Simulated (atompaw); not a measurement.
**Building the PAW (atompaw) potential for Ge (Z = 32) (PBE, non-relativistic).**

| Quantity | Value |
| --- | --- |
| Element | germanium (Ge) |
| Generator | atompaw 4.2.0.5 |
| Type | PAW |
| Functional | PBE |
| Relativity | non-relativistic |
| Frozen core | [Ar] 3d10 |
| Valence charge | 4 |
| Reference configuration | 4s2 4p0.5 (charge +1.5) |
| Partial waves | 4s (bound): rc 1.50 bohr; 4s channel at -1.4 Ry: rc 1.55 bohr; 4p (bound): rc 1.50 bohr; 4p channel at -0.65 Ry: rc 1.50 bohr; 4d channel at 0.2 Ry: rc 1.55 bohr; 4d channel at 1.6 Ry: rc 1.55 bohr |
| Local potential | ultrasoft scheme with l = 3 at 1 Ry, radius 1.40 bohr |
| Core correction | smooth core density matched at 1.25 bohr |
| Augmentation charge | sinc compensation charge, radius 1.50 bohr; PAW radius 1.55 bohr; waves and projectors: custom polynom vanderbiltortho |

All-electron outer shells of the reference configuration (PBE, non-relativistic, ld1.x):

```csv
shell,level (eV),outermost node (bohr),outermost maximum (bohr)
4s,-24.00,0.78,1.73
4p,-15.41,0.82,2.03
```

Q: Does this generation succeed?

A: No. atompaw 4.2.0.5 stopped with "atompaw: The overlap operator has at least one negative eigenvalue!": the overlap operator built from these waves and projectors is not positive definite.

The atompaw run behind this lasted 0.25 s of wall time on one thread (processor not recorded).
